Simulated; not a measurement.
Input for the program: R-CCSD(T)/cc-pV(T+d)Z on BH6P (SMILES B.P), atoms moved off the minimum. Files ending in .json are basis or fitting sets from the Basis Set Exchange.

Input:
```yaml
crystal:
  periodic: [false, false, false]
  atoms:
    - {symbol: B, position_ang: [0.37797343, 0.98724646, 0.72073985]}
    - {symbol: H, position_ang: [1.42841497, 0.80967723, 0.94056542]}
    - {symbol: H, position_ang: [0.41058960, 2.02833139, -0.11181289]}
    - {symbol: H, position_ang: [-0.32270184, 0.99502714, 1.59996587]}
    - {symbol: P, position_ang: [-0.16873454, -0.40202207, -0.38771621]}
    - {symbol: H, position_ang: [0.51569057, -0.87615545, -1.48820342]}
    - {symbol: H, position_ang: [-1.55692664, -0.35920228, -0.78018433]}
    - {symbol: H, position_ang: [-0.11806392, -1.83005879, 0.33187035]}
basis:
  gaussian:
    orbitals: cc-pV_T+d_Z.json
magnetization: {spin_polarized: false}
correlation: {method: ccsd_t, electrons: outside_noble_gas}
scf: {lower_state_search: off}
output: {forces: true}
```

**Question.** What total energy does the run end on?

**Answer.** -369.2366 hartree (reference determinant -368.8701, T1 diagnostic 0.013).

**Question.** How many basis functions does it have, and what does it roughly cost on one machine?

**Answer.** 153 functions; roughly 30 core-seconds.
